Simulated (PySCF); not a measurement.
NICS in isomers of C7H8S.

NICS is the negative of the GIAO shielding at a point without a nucleus: at the ring centre (0) and 1 Å above and below it (1); zz is the component along the ring normal. Level: GIAO PBE0/pcSseg-1 (PySCF, non-relativistic, gas phase) on the GFN2-xTB geometries, one conformer each. Atom numbers follow the mapped SMILES.

**Question.** Order these rings by mean NICS(1)zz, lowest (most negative) first (ppm).
A. ring C3–C6–S7–C8 in `[CH:1]#[C:2][C:3]1([CH:4]=[CH2:5])[CH2:6][S:7][CH2:8]1`
B. ring C4–C5–C6–C7–S8 in `[CH2:1]=[CH:2][CH2:3][c:4]1[cH:5][cH:6][cH:7][s:8]1`
C. ring C3–C5–C6–C7 in `[CH:1]#[C:2][C@:3]1([CH3:4])[CH2:5][CH2:6][C:7]1=[S:8]`
D. ring C4–C5–S6–C7–C8 in `[CH3:1][C:2]#[C:3][C:4]1=[CH:5][S:6][CH2:7][CH2:8]1`
E. ring C4–C5–C6–C7–C8 in `[CH3:1][S:2][CH:3]=[C:4]1[CH:5]=[CH:6][CH:7]=[CH:8]1`

**Answer.** B (-26.0), E (-5.7), D (-0.7), C (2.3), A (7.8).

| SMILES | ring | NICS(0) | NICS(1) | NICS(1)zz | HOMA | rms pucker (Å) | ring atoms with four or more neighbours |
| --- | --- | --- | --- | --- | --- | --- | --- |
| C=CCc1cccs1 | 5-membered ring with S; formal bonds all aromatic | -12.3 | -11.0 | -26.0 | 0.77 | 0.00 | 0 |
| CSC=C1C=CC=C1 | 5-membered carbocycle; formal bonds 2 double, 3 single | -0.6 | -4.2 | -5.7 | 0.20 | 0.00 | 0 |
| CC#CC1=CSCC1 | 5-membered ring with S; formal bonds 1 double, 4 single | -5.3 | -2.9 | -0.7 | – | 0.09 | 2 |
| C#C[C@]1(C)CCC1=S | 4-membered carbocycle; formal bonds all single | 11.3 | -0.3 | 2.3 | – | 0.03 | 3 |
| C#CC1(C=C)CSC1 | 4-membered ring with S; formal bonds all single | -1.7 | 0.9 | 7.8 | – | 0.06 | 3 |

NICS(0) gives another order. The isotropic NICS(1) gives the same order. HOMA uses Krygowski's 1993 parameters; it is left out where a ring has a four-coordinate atom, a triple bond, no multiple bond or a kind of bond without parameters. NICS(1) and NICS(1)zz are means over the two faces.

Run times: 5 timed runs behind this (PBE0/pcSseg-1 NMR shielding; inputs of 16 atoms) took 27 to 49 s of wall time each (median 32 s), on one thread of various Arm Neoverse processors (where recorded). Some hosts were shared with other jobs, which can slow a run.
